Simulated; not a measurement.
`FCOB[SiH3]` → `BOCF` + `[SiH2]` at 298.15 K and 1 bar (silylene loss).

Gas-phase electronic energies from the program, PBE0-D4/def2-TZVP geometries. CCSD(T)/CBS adds triple-zeta CCSD(T) − MP2 to the extrapolated MP2 energy (def2 sets, frozen cores). This one scheme is used for every species. Each species was taken in one conformer, which may not be the lowest.

```csv
species,CCSD(T)/CBS energy (Eh),H − E (kJ/mol),S (J/(mol·K))
`FCOB[SiH3]`,-530.50561,213.5,352.1
`BOCF`,-240.23545,164.7,288.7
`[SiH2]`,-290.19011,40.6,207.5
```

H − E and S are ideal-gas, rigid-rotor, harmonic terms from PBE0-D4/def2-TZVP, for one conformer and one mirror image of each species. 1 Eh = 2625.50 kJ/mol, R = 8.31446 J/(mol·K).

Problem. By hand: ΔE, ΔH, ΔS and ΔG.

Solution. ΔE = (-240.23545) + (-290.19011) − (-530.50561) = 0.08005 Eh = 210.2 kJ/mol. Δ(H − E) = 164.7 + 40.6 − 213.5 = -8.2, so ΔH = 202.0 kJ/mol. ΔS = 288.7 + 207.5 − 352.1 = 144.1 J/(mol·K). ΔG = 202.0 − 298.15 × (144.1)/1000 = 159.0 kJ/mol.

Problem. By hand: the equilibrium constant, and the temperature at which ΔG would vanish if ΔH and ΔS stayed fixed.

Solution. log₁₀ K = −ΔG/(RT ln 10) = -27.9. ΔG = 0 at ΔH/ΔS = 1402 K.

The number of gas molecules changes by +1, which sets the sign of ΔS. A doubt of 5 kJ/mol in ΔE shifts log₁₀ K by 0.9 here. Other conformers and mirror images would add mixing entropy, several J/(mol·K) or more a flexible species. Modes under 60 cm⁻¹, often nearly free rotors, make the harmonic entropy too high. These are equilibria of isolated gas molecules and say nothing of rates. Largest T1 diagnostic: 0.014 (customary marks: 0.02 for closed shells, 0.045 for open ones).

Wall-clock times of runs on species here (3 to 11 atoms): PBE0-D4/def2-TZVP relaxation (3 runs), 1.3 to 61 s each; PBE0-D4/def2-TZVP vibrational analysis (3 runs), 0.9 s to 2.7 min each. They ran on 2 to 4 threads of Arm Neoverse V1 or virtual AMD Turin (where recorded). Some hosts were shared, so the times are rough. The program was a development build.
